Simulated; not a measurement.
Calculated with an electronic-structure code (gas phase, PBE0-D4/def2-TZVP geometries, no zero-point term in ΔE). CBS: MP2 limit from def2 TZ/QZ plus the TZ coupled-cluster correction, frozen cores. DFT in def2-TZVPP. One conformer a species, not always the lowest.

Reaction (ligand exchange at the Al–C bond): `BO[CH2][AlH2]` + `C=C[SiH2]S` → `C=C[SiH2][S][AlH2]` + `BOC`

CCSD(T)/CBS gives -1.57 eV.

(1) Another level gave -1.53 eV. Which?
A. PBE0-D4/def2-TZVPP
B. PBE0/def2-TZVPP
C. MP2/def2-TZVPP
D. PBE/def2-TZVPP

Largest T1 diagnostic among the species: 0.014.

Answers

(1) B. PBE0 -1.53, PBE -1.47, PBE0-D4 -1.57, MP2/def2-TZVPP -1.62 eV.

The D4 term adds −0.08 eV with B3LYP and −0.04 eV with PBE0; it sums over pairs of atoms, weighted by their polarisabilities, and B3LYP, whose exchange is more repulsive, gets the larger term. From PBE to PBE0 (25 % exact exchange), in def2-TZVPP and without D4, ΔE moves by −0.06 eV.

B3LYP here is the variant with VWN-RPA as its local correlation; programs differ in this.

CCSD(T)/CBS has its own doubt, a few kJ/mol and more with outer-core shells, so smaller differences from it don't rank the levels.

Wall times of runs on species here (8 to 12 atoms): PBE0-D4/def2-TZVPP single point (4 runs), 1 to 4.7 s each; PBE0-D4/def2-TZVP vibrational analysis (3 runs), 28 s to 3.6 min each. They ran on 2 to 4 threads of Arm Neoverse V1 or Intel Xeon Platinum 8259CL. The hosts were shared, and the program was a development build.
